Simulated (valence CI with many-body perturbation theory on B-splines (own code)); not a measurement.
Rf⁺: electric-dipole lines

Computed by configuration interaction combined with many-body perturbation theory (CI+MBPT): three valence electrons over a frozen Dirac-Fock core [Rn] 5f14, radial functions for each j: 7 s, 7 p, 8 d, 6 f, 4 g, 1 h, with the one-electron correlation potential Σ1 (screened to all orders), the two-electron term Σ2, the three-electron term Σ3, Breit, model QED; selected single and double excitations, second order for the rest, scaled by the run's own slope (own B-spline code, finite nucleus).

With an open or low-lying d shell, typical errors are a few hundred cm⁻¹, and configurations can be misplaced against each other by 1,000 to 3,000.

Lines 151 to 200 of 590 in falling wavelength, among levels below 11.121 eV, chosen from the strongest by gf and those to the six lowest levels. Wavelengths and rates use the calculated energies, so an error of 400 cm⁻¹ moves a line at 3697 Å by 1.5 % and its rate by three times that or more. Electric multipoles are in the length gauge, E1 and E2 with the static RPA response of the core. Weak lines are less certain than strong ones. Lines between different terms over intervals too small for the method are left out, as are lines whose strength nearly cancels. Where a level lies close to another of its J and parity, the split of strength between their lines is uncertain. The highest levels of a list are the least certain.

Names give the largest LS component (configuration and term), which can be under half, so a name can repeat, a term be missing and a line seem to break the LS rules; names also repeat where a configuration has a term twice. Letters in brackets count levels of one name in rising energy.

```tsv
λ vac (Å)	Upper	Lower	A (s⁻¹)	S (a.u.) with core polarisation	S without
3697	6d7s8s ²D_5/2 [a]	6d7s7p ⁴P°_5/2 [b]	5.41e+07	8.10e+00	8.16e+00
3694	6d7s8s ²D_3/2	6d7s7p ²D°_3/2 [b]	2.75e+07	2.74e+00	2.70e+00
3681	6d²7p ²F°_5/2 [a]	6d³ ⁴F_7/2	1.31e+07	1.94e+00	2.20e+00
3677	6d7s7d ⁴G_5/2 [a]	6d7s7p ²F°_5/2 [b]	3.49e+07	5.13e+00	5.18e+00
3676	6d7s8s ²D_5/2 [b]	6d7s7p ²D°_3/2 [c]	1.71e+07	2.51e+00	2.46e+00
3675	6d²7p ⁴D°_7/2 [b]	6d³ ²H_9/2	1.26e+07	2.47e+00	2.95e+00
3660	6d7s7p ²F°_5/2 [a]	6d²7s ⁴F_5/2	3.28e+06	4.76e-01	5.99e-01
3647	6d7s7p ⁴D°_5/2	6d²7s ⁴F_7/2	5.17e+07	7.42e+00	8.67e+00
3639	6d7s7p ²D°_3/2 [a]	6d²7s ⁴F_5/2	5.26e+06	5.00e-01	5.73e-01
3638	6d7s7p ⁴P°_5/2 [b]	6d²7s ²F_5/2	1.27e+07	1.81e+00	2.13e+00
3638	6d7s8s ⁴D_5/2	6d7s7p ⁴D°_5/2	4.07e+07	5.81e+00	5.71e+00
3600	6d7s7p ²P°_1/2 [b]	6d²7s ²P_3/2	7.76e+07	3.57e+00	4.20e+00
3584	6d7s8s ⁴D_7/2	6d7s7p ⁴F°_9/2	1.49e+08	2.71e+01	2.66e+01
3568	6d7s7d ⁴D_5/2	6d7s7p ²D°_3/2 [c]	1.87e+07	2.52e+00	2.45e+00
3541	6d7s7d ⁴G_5/2 [b]	6d7s7p ²F°_5/2 [b]	1.69e+07	2.23e+00	2.25e+00
3531	7s7p² ²D_3/2	6d7s7p ²D°_3/2 [b]	2.81e+07	2.44e+00	3.22e+00
3528	6d7s7d ²G_7/2 [a]	6d7s7p ²F°_5/2 [b]	1.22e+07	2.11e+00	2.02e+00
3523	7s²7d ²D_5/2 [a]	6d7s7p ⁴D°_5/2	1.85e+07	2.39e+00	3.01e+00
3502	6d7s7p ²D°_5/2	6d²7s ²F_7/2	4.48e+07	5.69e+00	6.57e+00
3477	6d7s7p ⁴F°_3/2	6d7s² ²D_3/2	1.81e+07	1.50e+00	1.99e+00
3477	6d7s7d ⁴G_9/2	6d7s7p ²F°_7/2 [a]	1.17e+07	2.43e+00	2.46e+00
3475	6d²7p ²D°_5/2 [a]	6d²7s ²G_7/2	2.11e+07	2.62e+00	3.33e+00
3466	6d7s8s ²D_5/2 [b]	6d²7p ⁴G°_7/2	2.96e+07	3.65e+00	3.55e+00
3463	6d7p² ⁴F_5/2	6d7s7p ²F°_7/2 [b]	2.11e+07	2.59e+00	2.91e+00
3437	6d7s7d ⁴G_7/2	6d7s7p ²F°_5/2 [b]	3.26e+07	5.23e+00	5.06e+00
3435	6d7s7d ⁴F_5/2	6d7s7p ²F°_7/2 [a]	1.42e+07	1.70e+00	1.76e+00
3411	6d7s7p ²F°_5/2 [a]	6d²7s ⁴F_3/2	6.56e+06	7.71e-01	9.98e-01
3393	6d7s7p ²D°_3/2 [a]	6d²7s ⁴F_3/2	2.03e+06	1.57e-01	1.99e-01
3390	7s²7d ²D_5/2 [b]	6d7s7p ⁴D°_7/2	4.29e+07	4.94e+00	6.13e+00
3389	6d7s8s ⁴D_1/2	6d7s7p ²D°_3/2 [a]	3.72e+07	1.43e+00	1.41e+00
3386	6d7s7p ²P°_3/2	6d²7s ²D_5/2	3.48e+07	2.67e+00	2.93e+00
3372	6d7s7d ⁴F_3/2	6d7s7p ²P°_1/2 [a]	3.13e+07	2.37e+00	2.43e+00
3369	6d7s7d ⁴D_5/2	6d²7p ⁴G°_7/2	1.61e+07	1.82e+00	1.82e+00
3365	6d7s7d ⁴G_7/2	6d7s7p ⁴P°_5/2 [b]	1.32e+07	1.99e+00	1.95e+00
3364	6d7p² ⁴F_5/2	6d²7p ²D°_5/2 [a]	2.25e+07	2.53e+00	3.13e+00
3362	6d7s7p ⁴F°_9/2	6d²7s ⁴F_9/2	4.06e+07	7.61e+00	9.06e+00
3360	6d²7p ⁴G°_9/2 [a]	6d²7s ²G_9/2	1.71e+07	3.20e+00	4.13e+00
3345	7s²7d ²D_5/2 [b]	6d7s7p ⁴P°_3/2	1.38e+07	1.53e+00	1.94e+00
3323	6d7s7d ²G_7/2 [b]	6d7s7p ²F°_5/2 [b]	3.17e+07	4.60e+00	4.38e+00
3319	6d7s8s ⁴D_3/2	6d7s7p ²F°_5/2 [a]	3.24e+07	2.34e+00	2.33e+00
3265	6d²7p ⁴D°_3/2 [a]	6d²7s ²D_5/2	3.66e+07	2.52e+00	2.98e+00
3256	6d7s7d ²G_7/2 [b]	6d7s7p ⁴P°_5/2 [b]	2.23e+07	3.04e+00	2.94e+00
3243	6d7s7d ²P_1/2	6d7s7p ²P°_1/2 [a]	1.65e+08	5.57e+00	5.77e+00
3230	6d7s7p ⁴D°_5/2	6d²7s ⁴F_5/2	1.03e+07	1.02e+00	1.29e+00
3198	6d²7p ⁴D°_1/2 [a]	6d²7s ²P_1/2	4.38e+07	1.41e+00	1.72e+00
3182	6d7s7d ⁴S_3/2	6d7s7p ²P°_1/2 [a]	4.59e+07	2.92e+00	3.05e+00
3171	6d²8s ⁴F_3/2	6d7s7p ²D°_3/2 [c]	2.67e+07	1.68e+00	1.73e+00
3164	6d²7p ⁴D°_7/2 [b]	6d³ ⁴F_9/2	2.44e+07	3.05e+00	3.58e+00
3154	6d7s7d ⁴G_5/2 [a]	6d²7p ⁴G°_5/2	2.94e+07	2.73e+00	2.91e+00
3151	6d7s8s ⁴D_7/2	6d7s7p ⁴D°_7/2	5.23e+07	6.46e+00	6.44e+00
```

Run time: the calculation behind this took 2.4 min of wall time on one thread of Intel Xeon at 2.3 GHz. The host was shared, so the time is rough.
